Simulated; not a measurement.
```yaml
crystal:
  periodic: [false, false, false]
  atoms:
    - {symbol: N, position_ang: [-0.627825, 1.915580, 2.900353]}
    - {symbol: C, position_ang: [-1.053107, 1.269727, 2.014019]}
    - {symbol: C, position_ang: [-1.593863, 0.503440, 0.937759]}
    - {symbol: C, position_ang: [-2.987846, 0.436184, 0.791252]}
    - {symbol: C, position_ang: [-3.547288, -0.244364, -0.304579]}
    - {symbol: C, position_ang: [-2.715928, -0.857490, -1.273079]}
    - {symbol: C, position_ang: [-1.332620, -0.777354, -1.160473]}
    - {symbol: C, position_ang: [-0.723208, -0.114742, -0.052795]}
    - {symbol: C, position_ang: [0.724060, -0.081492, 0.089843]}
    - {symbol: C, position_ang: [1.337223, -0.288620, 1.362064]}
    - {symbol: C, position_ang: [2.720975, -0.310669, 1.493977]}
    - {symbol: C, position_ang: [3.548733, -0.086758, 0.367141]}
    - {symbol: C, position_ang: [2.985379, 0.142111, -0.900621]}
    - {symbol: C, position_ang: [1.591098, 0.139528, -1.059414]}
    - {symbol: C, position_ang: [1.045640, 0.455364, -2.340298]}
    - {symbol: N, position_ang: [0.616333, 0.729353, -3.400581]}
    - {symbol: H, position_ang: [-3.633812, 0.935796, 1.527024]}
    - {symbol: H, position_ang: [-4.641629, -0.298053, -0.409053]}
    - {symbol: H, position_ang: [-3.166904, -1.411820, -2.109391]}
    - {symbol: H, position_ang: [-0.701196, -1.290826, -1.897821]}
    - {symbol: H, position_ang: [0.708944, -0.502666, 2.236976]}
    - {symbol: H, position_ang: [3.175213, -0.517272, 2.474310]}
    - {symbol: H, position_ang: [4.643300, -0.088791, 0.482424]}
    - {symbol: H, position_ang: [3.628360, 0.343837, -1.769036]}
basis:
  gaussian: {orbitals: def2-TZVP, initial_orbitals: start.molden}
total_charge: 1
magnetization: {spin_polarized: true, initial_magnetization: 1}
hamiltonian: {xc: pbe0, dispersion: d4}
scf: {omitted_lower_state_checks: [starts]}
output: {orbitals: {seedname: orbitals}}
```

The file start.molden holds the orbitals of an earlier run on this structure, at another level or in another basis.

```sh
$ dft run in.yaml --threads 4 --pin off --events-out ev --progress --plain --max-ram 6963MiB
```

Question: Does this run fit into the memory that it is given?

Answer: No. It has 544 basis functions, and the program plans for 9 GiB where 7 GiB are given.

Time and hardware: the PBE0-D4/def2-TZVP single point behind this (24 atoms in its input) lasted 7 s of wall time on 4 threads of Intel Xeon 6975P-C. The host was shared, so the time is rough. The program was a development build.
